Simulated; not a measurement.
Ionisation ladder of lawrencium, from Lr LXVII to Lr LXXXVIII. Each ion is in the ground configuration listed by NIST, and IE = E(next ion) - E(this ion). All-electron calculation, scalar-relativistic Kohn-Sham, PBE, spin-unpolarised, spherical densities, point nucleus. Program: a radial shooting solver on a logarithmic mesh with Libxc functionals.

| species | configuration | E (hartree) | IE, Delta-SCF (eV) | -e(HOMO) (eV) | HOMO | <r> HOMO (bohr) | IE, NIST (eV) | kind | error (eV) |
|---|---|---|---|---|---|---|---|---|---|
| Lr LXVII | [Kr] 4d1 | -33771.5688 | 4574.5 | 4532.9 | 4d | 0.259 | 4630 | theory | -55.5 |
| Lr LXVIII | [Kr] | -33603.4595 | 5134.6 | 5094.7 | 4p | 0.260 | 4990 | theory | +144.6 |
| Lr LXIX | [Ar] 3d10 4s2 4p5 | -33414.7651 | 5224.0 | 5183.9 | 4p | 0.259 | 5070 | theory | +154.0 |
| Lr LXX | [Ar] 3d10 4s2 4p4 | -33222.7878 | 5313.5 | 5273.2 | 4p | 0.258 | 5160 | theory | +153.5 |
| Lr LXXI | [Ar] 3d10 4s2 4p3 | -33027.5212 | 5403.1 | 5362.7 | 4p | 0.257 | 5250 | theory | +153.1 |
| Lr LXXII | [Ar] 3d10 4s2 4p2 | -32828.9610 | 5492.8 | 5452.3 | 4p | 0.256 | 5920 | theory | -427.2 |
| Lr LXXIII | [Ar] 3d10 4s2 4p1 | -32627.1052 | 5582.5 | 5541.9 | 4p | 0.255 | 6030 | theory | -447.5 |
| Lr LXXIV | [Ar] 3d10 4s2 | -32421.9515 | 6334.6 | 6290.8 | 4s | 0.240 | 6290 | theory | +44.6 |
| Lr LXXV | [Ar] 3d10 4s1 | -32189.1575 | 6431.1 | 6386.8 | 4s | 0.239 | 6390 | theory | +41.1 |
| Lr LXXVI | [Ar] 3d10 | -31952.8182 | 10063.2 | 9970.8 | 3d | 0.116 | 9920 | theory | +143.2 |
| Lr LXXVII | [Ar] 3d9 | -31583.0023 | 10263.9 | 10170.7 | 3d | 0.115 | 10110 | theory | +153.9 |
| Lr LXXVIII | [Ar] 3d8 | -31205.8107 | 10466.1 | 10372.2 | 3d | 0.115 | 10310 | theory | +156.1 |
| Lr LXXIX | [Ar] 3d7 | -30821.1894 | 10669.7 | 10575.0 | 3d | 0.114 | 10520 | theory | +149.7 |
| Lr LXXX | [Ar] 3d6 | -30429.0853 | 10874.7 | 10779.3 | 3d | 0.114 | 10720 | theory | +154.7 |
| Lr LXXXI | [Ar] 3d5 | -30029.4461 | 11081.2 | 10985.0 | 3d | 0.113 | 10920 | theory | +161.2 |
| Lr LXXXII | [Ar] 3d4 | -29622.2207 | 11289.0 | 11192.1 | 3d | 0.112 | 11470 | theory | -181.0 |
| Lr LXXXIII | [Ar] 3d3 | -29207.3593 | 11498.1 | 11400.5 | 3d | 0.112 | 11680 | theory | -181.9 |
| Lr LXXXIV | [Ar] 3d2 | -28784.8136 | 11708.4 | 11610.2 | 3d | 0.111 | 11910 | theory | -201.6 |
| Lr LXXXV | [Ar] 3d1 | -28354.5370 | 11920.0 | 11821.2 | 3d | 0.111 | 12120 | theory | -200.0 |
| Lr LXXXVI | [Ar] | -27916.4854 | 13172.2 | 13087.7 | 3p | 0.123 | 12710 | theory | +462.2 |
| Lr LXXXVII | [Ne] 3s2 3p5 | -27432.4161 | 13364.0 | 13278.8 | 3p | 0.122 | 12890 | theory | +474.0 |
| Lr LXXXVIII | [Ne] 3s2 3p4 | -26941.2967 | 13556.2 | 13470.3 | 3p | 0.122 | 13090 | theory | +466.2 |

Reference values: NIST Atomic Spectra Database (exp. = measured, semi-emp. = semi-empirical, theory = theoretical value adopted there). The ionisation energy per charge of the ion left behind rises most, in proportion, at Lr LXXVI ([Ar] 3d10), from 85.748 to 132.41 eV. Spin polarisation and multiplet splitting are left out, so open shells lie too high by an amount that depends on their filling. Spin-orbit splitting is averaged out at the scalar-relativistic level.

Beside tabulated values, note that spin-unpolarised runs miss the spin-polarisation part of the exchange energy of open shells, and scalar-relativistic runs lack spin-orbit coupling.

Run times: 23 timed runs behind this needed 0.06 to 0.11 s of wall time each (median 0.08 s), on one thread (processor not recorded).
